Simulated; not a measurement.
`CN[Si](O)(F)Cl` and `O[Si](F)(Cl)Br` differ in one atom or group.

PBE0-D4/def2-TZVP geometries, multiplicity 1. Each molecule was computed in one conformer, which needn't be the lowest.

Scalar relativity is left out up to krypton.

| property | `CN[Si](O)(F)Cl` |
| --- | --- |
| HOMO–LUMO gap (B3LYP/def2-TZVPP) / eV | 7.39 |
| HOMO–LUMO gap (ωB97M-V/def2-TZVPP) / eV | 11.82 |
| HOMO–LUMO gap (PBE/def2-TZVPP) / eV | 5.66 |
| HOMO energy (PBE0/def2-TZVPP) / eV | -7.50 |
| HOMO energy (ωB97M-V/def2-TZVPP) / eV | -9.84 |
| LUMO energy (PBE0/def2-TZVPP) / eV | 0.49 |

Task: What does the change do to each property? (Estimate.)

Result: The calculation gave: 
```json
{"property": "HOMO–LUMO gap (B3LYP/def2-TZVPP) / eV", "`O[Si](F)(Cl)Br`": "8.30", "shift": "0.91"}
{"property": "HOMO–LUMO gap (ωB97M-V/def2-TZVPP) / eV", "`O[Si](F)(Cl)Br`": "12.90", "shift": "1.08"}
{"property": "HOMO–LUMO gap (PBE/def2-TZVPP) / eV", "`O[Si](F)(Cl)Br`": "6.58", "shift": "0.92"}
{"property": "HOMO energy (PBE0/def2-TZVPP) / eV", "`O[Si](F)(Cl)Br`": "-9.01", "shift": "-1.51"}
{"property": "HOMO energy (ωB97M-V/def2-TZVPP) / eV", "`O[Si](F)(Cl)Br`": "-11.22", "shift": "-1.38"}
{"property": "LUMO energy (PBE0/def2-TZVPP) / eV", "`O[Si](F)(Cl)Br`": "-0.10", "shift": "-0.59"}
```

With PBE0 the HOMO falls by 1.51 eV and the LUMO falls by 0.59 eV, so the gap widens by about 0.92 eV. PBE moves the HOMO by -1.60 eV and ωB97M-V by -1.38 eV.

B3LYP here is the variant with VWN-RPA as its local correlation; programs differ in this.

Spin–orbit coupling is left out; it splits and shifts lone-pair levels of the heavy atoms by tenths of an eV.

Positive LUMOs are unbound, so they and the gaps depend on the basis.

Wall times of runs on species here (6 to 11 atoms): PBE0-D4/def2-TZVPP single point (2 runs), 3.4 to 3.5 s each; B97M-V/def2-TZVPP single point, 7 s; wB97M-V/def2-TZVPP single point (2 runs), 12 to 13 s each; PBE0-D4/def2-TZVP relaxation (2 runs), 44 to 47 s each; PBE0-D4/def2-TZVP vibrational analysis, 1.8 min. They ran on 4 threads of Arm Neoverse V2 (where recorded). Some hosts were shared with other jobs. The program was a development build.
